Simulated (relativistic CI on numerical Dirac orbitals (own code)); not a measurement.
Calculated at this level of theory: Dirac-Coulomb-Breit CI, orbitals from a KLI potential per configuration, model QED (radiative potential, 1s self-energy scaled to tabulated hydrogen-like ionisation energies), unscaled Slater integrals (own radial code, finite nucleus).

The strongest absorption lines from the ground level of an ion, among the configurations computed and to levels below about 219 eV (vacuum wavelength in nm, gf): 7.4300 (2.6), 7.5030 (1.8), 7.9243 (8), 8.6579 (1.8), 8.9782 (18), 9.7404 (1.8), 9.9693 (1), 11.428 (1).

Q: Which ion is it?
A. Th18+
B. Th20+
C. Th22+
D. Ra18+

A: B. Th20+ has 70 electrons and the ground level 5s²5p⁶5d² ³F2; the strongest line goes to 5s²5p⁶5d5f ³G°3. The pattern of lines fixes the number of electrons, and along that sequence the line energies rise steadily with the charge (about as its square where n changes within one kind of shell, about linearly where n is kept but much faster in heavy ions where fine structure, which grows about as Z⁴, sets the gap, and irregularly where shells cross), which fixes Z. Configurations outside the model, such as inner-shell arrays, can give stronger lines. At this charge energies of transitions that change n are usually good to better than 1 %, and those within a shell (Δn = 0) to a few per cent. Terms inside the open d or f shell come out 10 to 20 % too wide with unscaled integrals.

LS names give the leading component of a level, which can be under half, so a name can repeat, a term be missing and a line seem to break the LS rules.

Time and hardware: the run behind this took 1.6 s of wall time on one thread of Arm Neoverse V2. The host was shared with other jobs, which can slow a run.
